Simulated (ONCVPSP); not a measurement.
# Plane-wave convergence, ONCV potential for Hf

| Property | Result |
| --- | --- |
| Element | hafnium (Hf) |
| Generator | ONCVPSP 4.0.1 |
| Type | optimised norm-conserving Vanderbilt (ONCV) |
| Functional | PBEsol |
| Relativity | scalar-relativistic |
| Frozen core | [Xe] 4f14 |
| Valence charge | 4 |
| Reference configuration | 5d2 6s1.5 6p0.5 |
| Partial waves | 6s: rc 2.40 bohr, ncon 4, nbas 7, qcut 2.9 1/bohr, local; 6p: rc 4.00 bohr, ncon 4, nbas 9, qcut 2.1 1/bohr, 2 projectors, debl 2.2 Ha; 5d: rc 3.20 bohr, ncon 4, nbas 8, qcut 5.9 1/bohr, 3 projectors, debl 2.8 Ha |
| Local potential | the s channel |
| Core correction | none |

Question: For each optimised wave give the share of its norm inside rc, the residual kinetic energy above qcut (Ha) and the cutoffs (Ha) for errors of 10, 1, 0.1 and 0.01 mHa per electron.

Answer:

```json
{"wave": "6s", "norm inside rc": "0.194", "residual KE": "6.9e-04", "10 mHa": "1.6", "1 mHa": "3.0", "0.1 mHa": "19.0", "0.01 mHa": "24.0"}
{"wave": "6p", "norm inside rc": "0.356", "residual KE": "9.1e-05", "10 mHa": "0.4", "1 mHa": "1.2", "0.1 mHa": "2.4", "0.01 mHa": "12.6"}
{"wave": "p projector 2", "norm inside rc": "0.186", "residual KE": "1.0e-01", "10 mHa": "5.3", "1 mHa": "19.1", "0.1 mHa": "22.9", "0.01 mHa": "29.6"}
{"wave": "5d", "norm inside rc": "0.784", "residual KE": "1.1e-09", "10 mHa": "7.2", "1 mHa": "9.5", "0.1 mHa": "11.4", "0.01 mHa": "13.0"}
{"wave": "d projector 2", "norm inside rc": "0.158", "residual KE": "8.4e-08", "10 mHa": "9.2", "1 mHa": "11.4", "0.1 mHa": "13.3", "0.01 mHa": "14.9"}
{"wave": "d projector 3", "norm inside rc": "0.173", "residual KE": "2.1e-05", "10 mHa": "12.5", "1 mHa": "15.1", "0.1 mHa": "16.7", "0.01 mHa": "21.8"}
```

The occupied waves need 9.5 Ha and 19 Ha for 1 and 0.1 mHa.

Cost: the ONCVPSP run behind this took 5.5 s of wall time on one thread (processor not recorded).
